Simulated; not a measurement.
All-electron atom: Br+ in [Ar] 3d10 4s2 4p4 (the NIST ground configuration). Method: Dirac Kohn-Sham, PBE, spin-unpolarised, spherical densities, point nucleus; open shells are shared between the two j in proportion to 2j + 1; computed with a radial shooting solver on a logarithmic mesh with Libxc functionals.

Radial electron density D(r) = 4 pi r^2 rho(r):

r (bohr),D(r) (e/bohr)
0.002147,1.789
0.002819,2.887
0.00367,4.532
0.004817,7.076
0.006273,10.65
0.008168,15.54
0.01072,22.01
0.01396,29.28
0.01832,36.68
0.02386,41.98
0.03132,43.57
0.04078,40.94
0.05353,36.72
0.0697,36.34
0.09149,42.71
0.1191,50.41
0.1564,49.40
0.2036,37.93
0.2651,28.51
0.348,30.86
0.4532,35.06
0.5948,28.17
0.7745,15.38
1.017,7.076
1.324,4.881
1.738,3.903
2.263,2.260
2.97,0.7924
3.867,0.1701
5.076,0.01800
6.609,0.0008690

D(r) has 3 maxima, at r = 0.0301, 0.134, 0.450 bohr, and minima at 0.0623, 0.285 bohr, inside which lie 2.08, 11.01 electrons.

The run behind this took 0.14 s (wall time) on one thread (processor not recorded).
